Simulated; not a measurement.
Task: These are the eigenvalues of the occupied orbitals of an atom or ion with whole-number occupations (eV). Calculated with a radial shooting solver on a logarithmic mesh with Libxc functionals: scalar-relativistic Kohn-Sham, OLYP, spin-unpolarised, spherical densities, finite nucleus; Fermi nuclear charge, rms radius of each element as measured or else 0.836 A^(1/3) + 0.57 fm.

1s: -153774.7
2s: -30137.67
2p: -23885.94
3s: -7909.387
3p: -6216.468
3d: -4999.293
4s: -2175.188
4p: -1624.749
4d: -1160.706
4f: -700.3733
5s: -543.4079
5p: -364.8792
5d: -203.2556
6s: -113.6224
6p: -70.7259
5f: -55.6123

Which element is it, and in what charge state? The configuration may be excited.

Result: Z = 103, lawrencium, charge +4: Lr4+ in [Rn] 5f13. The list shows which subshells hold electrons but not how many an open one holds; the 1s level, -5651.1 hartree, gives Z - s = 106.3 by -(Z - s)^2/2, which with screening and relativity narrows Z to a few neighbours, and the depths of the outer levels then fix element, charge and occupations together.

Cost: the run behind this took 0.24 s on one thread (processor not recorded).
